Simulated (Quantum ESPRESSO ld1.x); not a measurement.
The numbers below are computed, except where a source is named.
The praseodymium ion Pr+, configuration [Xe] 4f3 6s1. Level of theory: Dirac Kohn-Sham, relativistic LDA (MacDonald-Vosko exchange, VWN5 correlation), spin-unpolarised, spherical densities, point nucleus; open shells are shared between the two j in proportion to 2j + 1 (ld1.x of Quantum ESPRESSO 7.5).

Normalised radial functions P(r) = r R(r) (large component), r in bohr:

```
   r/bohr * 4d5/2, o 6s1/2 (the largest magnitude, 1.29, reaches the edge; | marks zero, & curves that meet)
0.0008506                             &
0.0009903                             &
 0.001153                             &
 0.001342                             &
 0.001562                             &
 0.001819                             &
 0.002134                             &
 0.002485                             *o
 0.002893                             *o
 0.003368                             *o
  0.00392                             *o
 0.004564                             *o
 0.005313                             *o
 0.006186                             *o
 0.007201                             *o
 0.008383                             *o
 0.009838                             *o
  0.01145                             *o
  0.01333                             *o
  0.01552                             *o
  0.01807                             *o
  0.02104                             *o
  0.02449                             o*
  0.02851                             o*
  0.03319                             o*
  0.03864                            o| *
  0.04498                            o|  *
  0.05278                            o|   *
  0.06145                           o |    *
  0.07154                           o |      *
  0.08328                           o |        *
  0.09695                            o|          *
   0.1129                             o            *
   0.1314                             |o             *
    0.153                             | o            *
   0.1781                             | o            *
   0.2073                             |  o         *
   0.2433                             | o      *
   0.2832                             |o *
   0.3297                         *  o|
   0.3838                 *         o |
   0.4468          *              o   |
   0.5202     *                   o   |
   0.6056  *                       o  |
    0.705  *                          o
   0.8207     *                       | o
   0.9555          *                  |    o
    1.112               *             |     o
    1.305                    *        |     o
     1.52                        *    |   o
    1.769                          *  o
    2.059                          o *|
    2.398                      o     *|
    2.791                   o         *
    3.249                 o           *
    3.783                 o           *
    4.404                  o          *
    5.127                    o        *
    6.016                       o     *
    7.004                         o   *
    8.154                           o *
    9.492                            o*
    11.05                             &
    12.86                             &
```

4d5/2: eigenvalue -114.63 eV, 1 radial node at r = 0.302 bohr, <r> = 0.732 bohr, 90 % of the charge inside 1.10 bohr. 6s1/2: eigenvalue -8.309 eV, 5 radial nodes at r = 0.0297, 0.117, 0.308, 0.720, 1.80 bohr, <r> = 4.04 bohr, 90 % of the charge inside 5.82 bohr.

Run time: the run behind this took 1.6 s of wall time on one thread (processor not recorded).
